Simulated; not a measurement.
Reactions of `O[SiH2][SiH2][SeH]`.

Program: an electronic-structure code. Geometries: PBE0-D4/def2-TZVP. ΔE: electronic, gas phase. CCSD(T)/CBS adds triple-zeta CCSD(T) − MP2 to the extrapolated MP2 energy (def2 sets, frozen cores). This one scheme is used for every species. Functionals use def2-TZVPP. B3LYP here is the variant with VWN-RPA as its local correlation; programs differ in this. Elements past krypton have def2 core potentials. For Ge, Se, Sn outer-core shells are correlated without core-valence functions, which leaves a few kJ/mol of doubt a bond. Scalar relativity is left out up to krypton. Each species was taken in one conformer, which may not be the lowest.

```tsv
reaction	B3LYP-D4 (kJ/mol)	CCSD(T)/CBS(def2) (kJ/mol)
`O[SiH2][SiH2][SeH]` + `[F][SnH]([F])[F]` → `[F][Sn]([F])([F])[SeH]` + `O[SiH2][SiH3]`	-11	-10
`O[SiH2][SiH2][SeH]` + `[SiH3]Cl` → `Cl[SiH2][SeH]` + `O[SiH2][SiH3]`	9	8
`O[SiH2][SiH2][SeH]` + `[OH][GeH2][OH]` → `O[SiH2][O][GeH2][OH]` + `[SiH3][SeH]`	-127	-131
`O[SiH2][SiH2][SeH]` + NH₃ → `N[SiH2][SeH]` + silanol	-50	-52
`O[SiH2][SiH2][SeH]` + `[F][GeH]([F])[Cl]` → `[F][Ge]([F])([Cl])[SeH]` + `O[SiH2][SiH3]`	7	13
`O[SiH2][SiH2][SeH]` + dimethylamine → `CNC[SeH]` + `O[SiH2][SiH3]`	110	112
`O[SiH2][SiH2][SeH]` + H₂ → `[SiH3][SeH]` + silanol	-15	-17
`O[SiH2][SiH2][SeH]` + `C=CCO` → `C=C([SeH])CO` + `O[SiH2][SiH3]`	105	107
`O[SiH2][SiH2][SeH]` + `[NH2][GeH2][OH]` → `O[SiH2][NH][GeH2][OH]` + `[SiH3][SeH]`	-86	-89
`O[SiH2][SiH2][SeH]` + `O[SiH](O)S` → `O[SiH2]S[SiH](O)O` + `[SiH3][SeH]`	-80	-83
```

Largest T1 diagnostic: 0.015, for `[F][SnH]([F])[F]`.

Wall-clock times of runs on species here (2 to 12 atoms): PBE0-D4/def2-TZVPP single point (23 runs), 0.05 to 6 s each on 2 to 4 threads, plus one NVIDIA H100 GPU for 2 of the runs; PBE0-D4/def2-TZVP vibrational analysis (18 runs), 0.15 s to 3.4 min each on 2 to 4 threads. They ran on various AMD EPYC, Arm Neoverse and Intel Xeon processors (where recorded). Some hosts and some GPUs were shared, so the times are rough. The program was a development build.
